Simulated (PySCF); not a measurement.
C$_{7}$H$_{15}$, charge +1, singlet, at a GFN2-xTB geometry (a state made from the parent by changing its charge). Base run: HF/STO-3G (PySCF).

PySCF was given this input:
```python
from pyscf import gto, scf

mol = gto.Mole()
mol.atom = '''
    C     3.277904   -0.658784   -0.147975
    C     2.417740    0.446063    0.191996
    C     1.256030    0.348610    1.008346
    C     0.270624    0.089152   -0.209985
    C    -1.160491    0.165201    0.332533
    C    -2.145597   -0.154466   -0.795152
    C    -3.571575   -0.092304   -0.258768
    H     2.942749   -1.616496    0.243580
    H     4.260830   -0.427247    0.288466
    H     3.485902   -0.713984   -1.219843
    H     2.641777    1.406227   -0.263368
    H     1.219701   -0.505826    1.679462
    H     0.953194    1.268175    1.502373
    H     0.388692    0.839474   -0.992595
    H     0.456643   -0.898661   -0.629017
    H    -1.365154    1.163267    0.720078
    H    -1.288288   -0.551536    1.144235
    H    -2.027510    0.564413   -1.606884
    H    -1.947585   -1.151305   -1.191238
    H    -3.801766    0.899337    0.121351
    H    -4.267031   -0.321962   -1.061972
    H    -3.719960   -0.814711    0.539412
'''
mol.basis = 'sto-3g'
mol.charge = 1
mol.spin = 0
mol.verbose = 4
mol.build()

mf = scf.RHF(mol)
mf.kernel()
mo_i, mo_e, stable_i, stable_e = mf.stability(internal=True, external=True, return_status=True, nroots=6, tol=1e-6)
print('internally stable:', stable_i, ' externally stable:', stable_e)
if not stable_e:
    umf = mf.to_uhf() if not hasattr(mf, 'xc') else mf.to_uks()
    umf.scf_summary = {}
    umf.kernel(umf.make_rdm1(mo_e, umf.mo_occ))
mf.analyze()
```

The bond that is stretched is that between atoms 8 and 1. A test that says stable can miss a lower solution.

Each row names what was changed in the base input (with any setting that the change needs).

```
change       ΔE vs base (mEh)  <S^2>  E after following the instability (Eh)  <S^2> there  HOMO-LUMO gap (eV)   stability test says
-----------  ----------------  -----  --------------------------------------  -----------  ------------------  --------------------
base                    0.000  0.000                                       -            -               12.15                stable
bond × 1.25            43.596  0.000                                       -            -               12.18                stable
bond × 1.5              123.3  0.000                              -270.22761         0.17               12.20  external instability
bond × 1.8              219.8  0.000                              -270.17968         0.74               11.79  external instability
bond × 2.2              321.6  0.000                              -270.16296         0.95                9.37  external instability
bond × 3.0              426.0  0.000                              -270.15874         1.01                5.31  external instability
```

Where a bond breaks into two radicals, a solution with restricted orbitals usually stops being the lowest and lies too high; an unrestricted one lies lower at the price of spin contamination, which <S^2> shows.
